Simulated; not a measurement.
Born–Oppenheimer molecular dynamics of BCl₂H₃O (7 atoms, charge 0, multiplicity 1). It starts at the highest image of a converged band. Of that band: Neighbouring images differ by up to 2.0 eV, so the band resolves the path poorly. A vibrational analysis at the climbing image gives one clearly imaginary mode, 1443i cm⁻¹: a first-order saddle point.

Theory: RKS B3LYP-D4/def2-SVP.

```yaml
ensemble: NVE (velocity Verlet)
time_step: 0.5 fs
steps_asked: 200
starting_velocities_drawn_for: 100 K
seed: 2174
```

First frame:

```xyz
7
Properties=species:S:1:pos:R:3
B 0.050 0.145 0.131
O -0.070 0.074 1.665
H -1.002 0.168 1.920
Cl 1.258 -0.989 -0.540
Cl -1.558 0.287 -0.681
H 0.612 1.396 0.156
H 0.377 1.138 1.135
```

(1) How far do the bonds stretch over the last three quarters of this one trajectory? (Pairs bonded in most of those frames.)

Answers

(1) 
| bond | mean (Å) | spread (Å) | shortest | longest |
| --- | --- | --- | --- | --- |
| B1–Cl4 | 1.787 | 0.046 | 1.71 | 1.85 |
| B1–Cl5 | 1.793 | 0.073 | 1.66 | 1.90 |
| B1–H6 | 1.200 | 0.030 | 1.15 | 1.25 |
| O2–H3 | 0.971 | 0.017 | 0.93 | 1.01 |
| O2–H7 | 0.984 | 0.045 | 0.91 | 1.06 |

Pairs bonded in part of these frames only: B1–O2 7 %.

Mean temperature of the second half: 881 K. The conserved energy stayed within 0.39 meV per atom of its start (net change -0.019 meV per atom), so the integration is sound. The kinetic energy rose, since the run started high on the potential surface and went downhill. It ends in pieces (BCl2H + H2O), so much of that is their flight and rotation, not heat. A run of 0.1 ps of so small a system gives no equilibrium averages. The orbitals stay closed-shell, which can raise the energy where a bond breaks towards radicals; this wasn't checked here.

Run time: 9.3 min on 1 thread of Arm Neoverse V1, on a shared host, peak memory 0.15 GiB.
